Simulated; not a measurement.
Reaction (formal hydrolysis of a C–F bond): `[CH3][Al]([CH3])[CH2]F` + H₂O → `[CH3][Al]([CH3])[CH2]O` + H–F

Isolated molecules relaxed with PBE0-D4/def2-TZVP; ΔE leaves out vibrations. CBS: MP2 limit from def2 TZ/QZ plus the TZ coupled-cluster correction, frozen cores. This one scheme is used for every species. DFT in def2-TZVPP. HSE06 is defined as in plane-wave codes. One conformer a species, not always the lowest.

```json
{"level": "LDA (SPW92)", "ΔE (kJ/mol)": "3.3", "difference from CCSD(T)/CBS": "-3.1"}
{"level": "revPBE-D4", "ΔE (kJ/mol)": "6.4", "difference from CCSD(T)/CBS": "0.0"}
{"level": "r2SCAN-D4", "ΔE (kJ/mol)": "10.7", "difference from CCSD(T)/CBS": "4.3"}
{"level": "B97M-V", "ΔE (kJ/mol)": "14.3", "difference from CCSD(T)/CBS": "7.9"}
{"level": "PBE0-D4", "ΔE (kJ/mol)": "7.0", "difference from CCSD(T)/CBS": "0.6"}
{"level": "HSE06-D4", "ΔE (kJ/mol)": "6.9", "difference from CCSD(T)/CBS": "0.5"}
{"level": "BHLYP-D4", "ΔE (kJ/mol)": "12.7", "difference from CCSD(T)/CBS": "6.3"}
{"level": "ωB97X-V", "ΔE (kJ/mol)": "11.3", "difference from CCSD(T)/CBS": "4.9"}
{"level": "PBE", "ΔE (kJ/mol)": "10.1", "difference from CCSD(T)/CBS": "3.7"}
{"level": "r2SCANh", "ΔE (kJ/mol)": "10.6", "difference from CCSD(T)/CBS": "4.2"}
{"level": "LC-ωPBE", "ΔE (kJ/mol)": "10.2", "difference from CCSD(T)/CBS": "3.8"}
{"level": "RPA@PBE/def2-TZVPP", "ΔE (kJ/mol)": "7.9", "difference from CCSD(T)/CBS": "1.5"}
{"level": "HF/def2-SVP", "ΔE (kJ/mol)": "18.6", "difference from CCSD(T)/CBS": "12.2"}
{"level": "CCSD/def2-SVP", "ΔE (kJ/mol)": "9.1", "difference from CCSD(T)/CBS": "2.7"}
{"level": "CCSD(T)/def2-SVP", "ΔE (kJ/mol)": "7.9", "difference from CCSD(T)/CBS": "1.5"}
{"level": "CCSD(T)/def2-TZVPP", "ΔE (kJ/mol)": "5.5", "difference from CCSD(T)/CBS": "-0.9"}
{"level": "CCSD(T)/CBS", "ΔE (kJ/mol)": "6.4", "difference from CCSD(T)/CBS": "0"}
```

Largest T1 diagnostic among the species: 0.010.

The D4 term adds −3.4 kJ/mol with B3LYP and −1.8 kJ/mol with PBE0; it sums over pairs of atoms, weighted by their polarisabilities, and B3LYP, whose exchange is more repulsive, gets the larger term. In def2-TZVPP, CCSD(T) changes the Hartree–Fock value by −13.8 kJ/mol (the triples alone add −1.7 kJ/mol) and MP2 changes it by −17.7 kJ/mol.

B3LYP here is the variant with VWN-RPA as its local correlation; programs differ in this.

CCSD(T)/CBS has its own doubt, a few kJ/mol and more with outer-core shells, so smaller differences from it don't rank the levels.

Wall times of runs on species here (2 to 14 atoms): revPBE-D4/def2-TZVPP single point (4 runs), 0.15 to 3 s each; PBE0-D4/def2-TZVPP single point (4 runs), 0.15 to 4.2 s each; r2SCAN-D4/def2-TZVPP single point (4 runs), 0.45 to 7 s each; wB97X-V/def2-TZVPP single point (4 runs), 0.4 to 11 s each; PBE0-D4/def2-TZVP relaxation (4 runs), 0.76 to 88 s each; CCSD(T)/def2-TZVPP single point (4 runs), 0.25 s to 3.4 min each. They ran on 2 to 4 threads of Arm Neoverse V2 or Intel Xeon Platinum 8259CL (where recorded). Some hosts were shared, so the times are rough. The program was a development build.
